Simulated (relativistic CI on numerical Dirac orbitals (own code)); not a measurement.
## Calculated levels, Db XXV

Calculated at this level of theory: Dirac-Coulomb-Breit CI, orbitals from a KLI potential per configuration, model QED, unscaled Slater integrals (own radial code, finite nucleus).

Configuration list (outside the closed core [Kr] 4d10 4f14 5s2): 5p6.5d10.5f.6s2, 5p6.5d10.5f2.6s, 5p6.5d10.5f.6s.6p, 5p6.5d10.6s2.6p, 5p6.5d10.5f.6s.6d, 5p6.5d10.6s2.5g, 5p6.5d10.6s.6p2, 5p6.5d9.5f2.6s2, 5p6.5d10.5f2.6d, 5p6.5d10.5f.6s.6f, 5p6.5d10.5f2.5g, 5p6.5d10.6s2.6d, 5p6.5d10.5f.6p.6d, 5p6.5d10.5f.6s.5g, 5p6.5d10.5f.6s.6g, 5p6.5d10.5f.5g.6p, 5p6.5d9.5f.6s2.5g, 5p6.5d10.6s2.7s, 5p6.5d10.5f.6s.7s, 5p6.5d10.6s2.6f, 5p6.5d10.6s.6p.6f, 5p6.5d10.6s.6d2, 5p5.5d10.5f2.6s2, 5p6.5d10.5f3, 5p6.5d9.5f4, 5p6.5d10.5f2.6p, 5p6.5d9.5f3.6p, 5p6.5d10.5f.6p2, 5p6.5d10.6p3, 5p6.5d10.5g.6p2, 5p6.5d9.5f2.6p2, 5p6.5d10.6s.6p.6d, 5p6.5d10.6p2.6d, 5p6.5d10.6p.6d2, 5p6.5d10.6s.5g.6p, 5p6.5d10.5g.6p.6d. Double excitations out of closed p, d and f shells are left out; levels of such configurations are missing from the list, as are those of other unlisted configurations, and high levels can miss mixing partners. Some configurations lack a partner that the ground configuration has and come out too high, among them 5p6.5d9.5f.6s2.5g, 5p6.5d10.6s2.7s, 5p6.5d10.6s2.6f, 5p5.5d10.5f2.6s2.

The lowest level is 5p6.5d10.5f.6s2 2F°_5/2, with 98 % of that term; Hund's rules for 5p6.5d10.5f.6s2 give 2F° with J = 5/2, in agreement.

| No. | Configuration | Term | J | E (cm⁻¹) | % | Next component (%) | Landé g | Lifetime (s) |
| --- | --- | --- | --- | --- | --- | --- | --- | --- |
| 1 | 5p6.5d10.5f.6s2 | 2F° | 5/2 | 0.0 | 98 | 1 5p6.5d10.5f3 2F° | 0.854 |  |
| 2 | 5p6.5d10.5f2.6s | 4H | 7/2 | 23264.3 | 86 | 13 2G | 0.697 | 1.77e-02 |
| 3 | 5p6.5d10.5f2.6s | 4H | 9/2 | 31298.5 | 54 | 26 2H | 0.983 | 7.52e-02 |
| 4 | 5p6.5d10.5f2.6s | 4F | 3/2 | 38016.8 | 80 | 18 2D | 0.483 | 6.43e-05 |
| 5 | 5p6.5d10.5f.6s2 | 2F° | 7/2 | 41268.1 | 98 | 1 5p6.5d10.5f3 2F° | 1.141 | 1.06e-03 |
| 6 | 5p6.5d10.5f2.6s | 4F | 5/2 | 44373.9 | 56 | 21 2D | 1.046 | 6.61e-05 |
| 7 | 5p6.5d10.5f2.6s | 4H | 11/2 | 63932.5 | 89 | 10 2H | 1.126 | 9.88e-04 |
| 8 | 5p6.5d10.5f2.6s | 4H | 9/2 | 67766.3 | 40 | 24 2G | 1.067 | 2.79e-04 |
| 9 | 5p6.5d10.5f2.6s | 4F | 7/2 | 69705.8 | 84 | 11 2G | 1.176 | 1.39e-04 |
| 10 | 5p6.5d10.5f2.6s | 2H | 9/2 | 76907.7 | 54 | 28 4F | 1.057 | 1.69e-04 |
| 11 | 5p6.5d10.5f2.6s | 2F | 5/2 | 79660.7 | 44 | 40 4F | 1.000 | 1.85e-05 |
| 12 | 5p6.5d10.5f2.6s | 4P | 1/2 | 80775.4 | 75 | 16 2S | 2.392 | 1.64e-01 |
| 13 | 5p6.5d10.5f2.6s | 2G | 7/2 | 81160.9 | 48 | 35 2F | 0.983 | 7.43e-05 |
| 14 | 5p6.5d10.5f3 | 4I° | 9/2 | 84198.2 | 69 | 26 2H° | 0.792 | 4.46e-05 |
| 15 | 5p6.5d10.5f2.6s | 4H | 13/2 | 86607.8 | 75 | 25 2I | 1.191 | 3.91e-03 |
| 16 | 5p6.5d10.5f2.6s | 4P | 5/2 | 96607.7 | 49 | 31 2F | 1.288 | 1.17e-04 |
| 17 | 5p6.5d10.5f2.6s | 4P | 3/2 | 97211.4 | 59 | 25 2D | 1.338 | 9.87e-06 |
| 18 | 5p6.5d10.5f2.6s | 2I | 11/2 | 98669.2 | 52 | 44 2H | 1.002 | 5.96e-03 |
| 19 | 5p6.5d10.5f2.6s | 4P | 3/2 | 107005.9 | 37 | 30 2P | 1.278 | 6.44e-06 |
| 20 | 5p6.5d10.5f3 | 4F° | 3/2 | 109102.3 | 42 | 38 2D° | 0.761 | 2.01e-06 |
| 21 | 5p6.5d10.5f2.6s | 4F | 9/2 | 113759.2 | 48 | 46 2G | 1.208 | 2.61e-05 |
| 22 | 5p6.5d10.5f3 | 4I° | 11/2 | 117604.6 | 90 | 9 2H° | 0.975 | 5.21e-05 |
| 23 | 5p6.5d10.5f2.6s | 2P | 1/2 | 117798.2 | 82 | 14 4P | 0.993 | 1.26e-03 |
| 24 | 5p6.5d10.5f2.6s | 2I | 13/2 | 119527.7 | 75 | 25 4H | 1.113 | 8.07e-04 |
| 25 | 5p6.5d10.5f3 | 4G° | 5/2 | 124641.9 | 49 | 24 2F° | 0.784 | 5.94e-06 |
| 26 | 5p6.5d10.5f2.6s | 2F | 7/2 | 124663.5 | 63 | 27 2G | 1.072 | 6.22e-05 |
| 27 | 5p6.5d10.5f2.6s | 2I | 11/2 | 126408.4 | 47 | 45 2H | 1.012 | 5.65e-04 |
| 28 | 5p6.5d10.5f3 | 2G° | 9/2 | 132459.1 | 35 | 23 4I° | 1.005 | 7.71e-06 |
| 29 | 5p6.5d10.5f3 | 4I° | 13/2 | 137396.0 | 61 | 34 2K° | 1.045 | 5.53e-05 |
| 30 | 5p6.5d10.5f2.6s | 2D | 5/2 | 138430.1 | 49 | 42 4P | 1.344 | 3.41e-06 |
| 31 | 5p6.5d10.5f3 | 4S° | 3/2 | 140489.2 | 44 | 27 4F° | 1.364 | 5.12e-06 |
| 32 | 5p6.5d10.5f3 | 4F° | 5/2 | 140675.6 | 63 | 22 4G° | 0.953 | 2.84e-06 |
| 33 | 5p6.5d10.5f3 | 2G° | 7/2 | 142353.1 | 52 | 29 4F° | 1.009 | 4.93e-06 |
| 34 | 5p6.5d10.5f2.6s | 2P | 3/2 | 148866.5 | 63 | 30 2D | 1.159 | 1.23e-06 |
| 35 | 5p6.5d10.5f3 | 2K° | 15/2 | 150797.3 | 43 | 33 4I° | 1.079 | 1.06e-04 |
| 36 | 5p6.5d10.5f3 | 4G° | 7/2 | 152171.2 | 64 | 24 4F° | 1.062 | 6.84e-06 |
| 37 | 5p6.5d10.5f3 | 4D° | 1/2 | 161591.0 | 54 | 46 2P° | 0.301 | 5.22e-06 |
| 38 | 5p6.5d10.5f3 | 2H° | 11/2 | 161674.1 | 42 | 34 2I° | 1.069 | 1.08e-06 |
| 39 | 5p6.5d10.5f3 | 4D° | 3/2 | 162072.1 | 43 | 33 2D° | 1.069 | 1.32e-06 |
| 40 | 5p6.5d10.5f3 | 4D° | 5/2 | 162588.4 | 40 | 36 2D° | 1.143 | 1.85e-06 |
| 41 | 5p6.5d10.5f3 | 2K° | 13/2 | 165652.5 | 56 | 39 4I° | 1.006 | 1.26e-05 |
| 42 | 5p6.5d10.5f3 | 4F° | 9/2 | 165804.4 | 36 | 25 2H° | 1.144 | 2.12e-06 |
| 43 | 5p6.5d10.5f3 | 4G° | 9/2 | 176957.9 | 41 | 36 2H° | 1.075 | 4.25e-06 |
| 44 | 5p6.5d10.5f3 | 2G° | 7/2 | 179042.0 | 44 | 43 4F° | 1.054 | 1.58e-06 |
| 45 | 5p6.5d10.5f3 | 2L° | 15/2 | 179431.9 | 52 | 48 4I° | 1.064 | 2.66e-04 |

Energies count from the lowest computed level; ° marks odd parity; lifetimes are radiative, by E1, M1, E2, M2, E3 decay to levels of this space only.

The mean weight of the leading LS term, summed over parents, in these 45 levels is 58 %, and that of the leading jj configuration (from the same eigenvectors) 89 %, so jj coupling describes them better and the LS labels are nominal.

At this charge transitions that keep the count of f electrons are usually good to a few per cent. Terms inside the open d or f shell come out 10 to 20 % too wide with unscaled integrals. Levels that differ in their count of f electrons can be misplaced by several ten thousand cm⁻¹, since the correlation energy of f electrons is missing or only estimated; rates across such gaps can be off by orders of magnitude.

LS names give the leading component of a level, which can be under half, so a name can repeat, a term be missing and a line seem to break the LS rules.

Run time: the run behind this needed 8 s (wall time) on one thread of Intel Xeon 6975P-C (Granite Rapids). The host was shared with other jobs.
